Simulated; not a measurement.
Reactions of `[SiH3][GeH2][SiH2][GeH2][GeH3]`.

Gas-phase electronic energies from the program, PBE0-D4/def2-TZVP geometries. CCSD(T)/CBS adds triple-zeta CCSD(T) − MP2 to the extrapolated MP2 energy (def2 sets, frozen cores). This one scheme is used for every species, atoms too. No spin–orbit coupling; open shells (•) take unrestricted orbitals. Spin–orbit coupling would lower the free atoms: a little for Si; clearly for Ge. For Ge outer-core shells are correlated without core-valence functions, so the limit isn't a true one: a few kJ/mol of doubt a bond, and 10 to 20 or more in all where bonds break to atoms. Scalar relativity is left out up to krypton. One conformer a species, not always the lowest. Close contacts that the SMILES don't draw, and that count in the energies: H···Al 1.90 Å in `[SiH3][CH]1[AlH][SiH2]1`.

Problem. Order these by ΔE at CCSD(T)/CBS, lowest first. (An estimate is asked.)
A. `[SiH3][GeH2][SiH2][GeH2][GeH3]` + H₂O → `[OH][GeH2][GeH3]` + `[SiH3][GeH2][SiH3]`
B. `[SiH3][GeH2][SiH2][GeH2][GeH3]` + `[CH2]1[AlH][SiH2]1` → `[SiH3][CH]1[AlH][SiH2]1` + `[GeH3][SiH2][GeH2][GeH3]`
C. `[SiH3][GeH2][SiH2][GeH2][GeH3]` + H₂ → `[GeH3][GeH3]` + `[SiH3][GeH2][SiH3]`
D. `[SiH3][GeH2][SiH2][GeH2][GeH3]` → 3 Ge• + 12 H• + 2 Si•
E. `[SiH3][GeH2][SiH2][GeH2][GeH3]` + `[SiH3][GeH3]` → `[GeH3][SiH2][GeH2][SiH2][GeH2][GeH3]` + SiH₄
F. `[SiH3][GeH2][SiH2][GeH2][GeH3]` + H₂ → `[GeH3][SiH2][GeH2][GeH3]` + SiH₄

Solution. B (-28.8 kJ/mol), E (-10.4 kJ/mol), F (+6.7 kJ/mol), C (+15.7 kJ/mol), A (+23.7 kJ/mol), D (+4666.9 kJ/mol).

Largest T1 diagnostic: 0.014, for `[SiH3][CH]1[AlH][SiH2]1`.

Wall times of runs on species here (2 to 20 atoms): PBE0-D4/def2-TZVP relaxation (12 runs), 0.15 to 49 s each on 2 to 6 threads, plus one NVIDIA H100 GPU for 3 of the runs; PBE0-D4/def2-TZVP vibrational analysis (10 runs), 0.15 s to 5.2 min each on 2 to 4 threads, plus one NVIDIA H100 GPU for one of the runs. The processor was Arm Neoverse V1 (where recorded). Some hosts and some GPUs were shared, and the program was a development build.
